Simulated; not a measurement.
Reaction (formal exchange of groups at the Sb–C bond): `[SH][GaH][CH2][SbH2]` + `[SiH3]CS` → `SC[SiH2][SbH2]` + `[CH3][GaH][SH]`

Program: an electronic-structure code. Geometries: PBE0-D4/def2-TZVP. ΔE: electronic, gas phase. CBS: MP2 limit from def2 TZ/QZ plus the TZ coupled-cluster correction, frozen cores. DFT in def2-TZVPP. B3LYP here is the variant with VWN-RPA as its local correlation; programs differ in this. Elements past krypton have def2 core potentials. For Ga, Sb outer-core shells are correlated without core-valence functions, which leaves a few kJ/mol of doubt a bond. Scalar relativity is left out up to krypton. One conformer a species, not always the lowest.

| level | ΔE (kJ/mol) | difference from CCSD(T)/CBS |
| --- | --- | --- |
| PBE0-D4 | -56.7 | -11.5 |
| B3LYP-D4 | -50.9 | -5.7 |
| B2PLYP | -49.7 | -4.5 |
| B3LYP | -55.1 | -9.9 |
| MP2/def2-TZVPP | -42.1 | 3.1 |
| CCSD/def2-TZVPP | -44.3 | 0.9 |
| HF/def2-QZVPP | -49.6 | -4.4 |
| MP2/def2-QZVPP | -43.2 | 2.0 |
| SCS-MP2/def2-QZVPP | -41.3 | 3.9 |
| CCSD/CBS(def2) | -46.6 | -1.4 |
| CCSD(T)/CBS | -45.2 | 0 |

Largest T1 diagnostic among the species: 0.014.

In def2-TZVPP, CCSD(T) changes the Hartree–Fock value by +7.6 kJ/mol (the triples alone add +1.4 kJ/mol) and MP2 changes it by +8.3 kJ/mol. The D4 term adds +4.2 kJ/mol with B3LYP and +2.0 kJ/mol with PBE0; it sums over pairs of atoms, weighted by their polarisabilities, and B3LYP, whose exchange is more repulsive, gets the larger term.

CCSD(T)/CBS has its own doubt, a few kJ/mol and more with outer-core shells, so smaller differences from it don't rank the levels.

Wall times of runs on species here (8 to 11 atoms): PBE0-D4/def2-TZVPP single point (4 runs), 3.3 to 6 s each; MP2/def2-QZVPP single point (4 runs), 20 to 37 s each; PBE0-D4/def2-TZVP relaxation (4 runs), 20 s to 2.9 min each; CCSD(T)/def2-TZVPP single point (4 runs), 47 s to 6.9 min each. They ran on 2 to 4 threads of Arm Neoverse V1 (where recorded). Some hosts were shared with other jobs. The program was a development build.
